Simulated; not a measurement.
`P[NH][ZnH]` + H₂ → PH₃ + `[NH2][ZnH]` at 400 K and 1 bar (hydrogenolysis of a P–N bond).

Computed with an electronic-structure code on PBE0-D4/def2-TZVP structures; ΔE is electronic, products minus reactants. CBS: MP2 limit from def2 TZ/QZ plus the TZ coupled-cluster correction, frozen cores. This one scheme is used for every species. Scalar relativity is left out up to krypton. One conformer a species, not always the lowest.

```json
{"species": "`P[NH][ZnH]`", "CCSD(T)/CBS energy (Eh)": "-2176.41496", "H − E (kJ/mol)": "130.3", "S (J/(mol·K))": "338.2"}
{"species": "H₂", "CCSD(T)/CBS energy (Eh)": "-1.17544", "H − E (kJ/mol)": "38.0", "S (J/(mol·K))": "139.0"}
{"species": "PH₃", "CCSD(T)/CBS energy (Eh)": "-342.72256", "H − E (kJ/mol)": "77.1", "S (J/(mol·K))": "221.7"}
{"species": "`[NH2][ZnH]`", "CCSD(T)/CBS energy (Eh)": "-1834.88092", "H − E (kJ/mol)": "99.5", "S (J/(mol·K))": "279.2"}
```

H − E and S are ideal-gas, rigid-rotor, harmonic terms from PBE0-D4/def2-TZVP, for one conformer and one mirror image of each species. The MP2-based limit puts H₂ 0.8 mEh under its directly extrapolated value; such offsets cancel only in part. 1 Eh = 2625.50 kJ/mol, R = 8.31446 J/(mol·K).

**Question.** By hand: ΔE, ΔH, ΔS and ΔG.

**Answer.** ΔE = (-342.72256) + (-1834.88092) − (-2176.41496) − (-1.17544) = -0.01308 Eh = -34.3 kJ/mol. Δ(H − E) = 77.1 + 99.5 − 130.3 − 38.0 = 8.3, so ΔH = -26.0 kJ/mol. ΔS = 221.7 + 279.2 − 338.2 − 139.0 = 23.7 J/(mol·K). ΔG = -26.0 − 400 × (23.7)/1000 = -35.5 kJ/mol.

**Question.** By hand: the equilibrium constant, and the temperature at which ΔG would vanish if ΔH and ΔS stayed fixed.

**Answer.** log₁₀ K = −ΔG/(RT ln 10) = 4.6. ΔH and −TΔS have one sign here, so there is no such temperature.

TΔS isn't small against ΔH here. A doubt of 5 kJ/mol in ΔE shifts log₁₀ K by 0.7 here. Other conformers and mirror images would add mixing entropy, several J/(mol·K) or more a flexible species. These are equilibria of isolated gas molecules and say nothing of rates. Largest T1 diagnostic: 0.016 (customary marks: 0.02 for closed shells, 0.045 for open ones).

Wall times of runs on species here (2 to 7 atoms): PBE0-D4/def2-TZVP relaxation (4 runs), 0.15 to 23 s each; PBE0-D4/def2-TZVP vibrational analysis (4 runs), 0.15 to 95 s each. They ran on 2 threads of Arm Neoverse V1 (where recorded). Some hosts were shared, so the times are rough. The program was a development build.
